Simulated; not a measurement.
Species: At LXIX. Configuration: [Ne] 3s2 3p5.

All-electron calculation, scalar-relativistic Kohn-Sham, r2SCAN, spin-polarised, spherical densities, finite nucleus; open shells are filled with parallel spins first (spin-orbit coupling, left out, can overturn this in heavy ions); meta-GGA in the generalised Kohn-Sham scheme; Fermi nuclear charge, rms radius 5.5391 fm. Program: a radial shooting solver on a logarithmic mesh with Libxc functionals.

Energy parts (hartree):
| part | energy |
|---|---|
| total | -17413.3668 |
| kinetic | 20542.2428 |
| electron-nucleus | -39393.0169 |
| Hartree | 1642.5096 |
| exchange-correlation | -205.1023 |

Orbitals (lengths in bohr, moments of r in powers of bohr):
| orbital | occ. | eigenvalue (hartree) | <r^2> |
|---|---|---|---|
| 1s up | 1 | -3736.801 | 0.0003252 |
| 1s down | 1 | -3736.550 | 0.0003251 |
| 2s up | 1 | -843.6449 | 0.004814 |
| 2s down | 1 | -843.5665 | 0.004813 |
| 2p up | 3 | -749.0053 | 0.004128 |
| 2p down | 3 | -748.8236 | 0.004128 |
| 3s up | 1 | -333.6213 | 0.02764 |
| 3s down | 1 | -333.0591 | 0.02766 |
| 3p up | 3 | -305.9602 | 0.02789 |
| 3p down | 2 | -305.3942 | 0.02792 |

The highest occupied level is 3p down at -8310.2 eV. The density falls to 0.001 e/bohr^3 at r = 0.50 bohr. The spin density at the nucleus is 6.3 e/bohr^3 (1s -147.6, 2s 76.0, 3s 77.9). The electron density at the nucleus is 3.796e+06 e/bohr^3 (large components only). Summed over all electrons, <r^2> = 0.2299 bohr^2, which gives a Langevin (diamagnetic) susceptibility term of -0.182 x 10^-6 cm^3/mol. For comparison, the ionisation energy in NIST's Atomic Spectra Database is 8180 eV (theoretical). In exact Kohn-Sham theory the highest level is minus the ionisation energy, but local and semilocal functionals leave it too shallow, through self-interaction and a potential that decays too fast; potentials with the right tail come closer.

The calculation behind this took 0.07 s of wall time on one thread (processor not recorded).
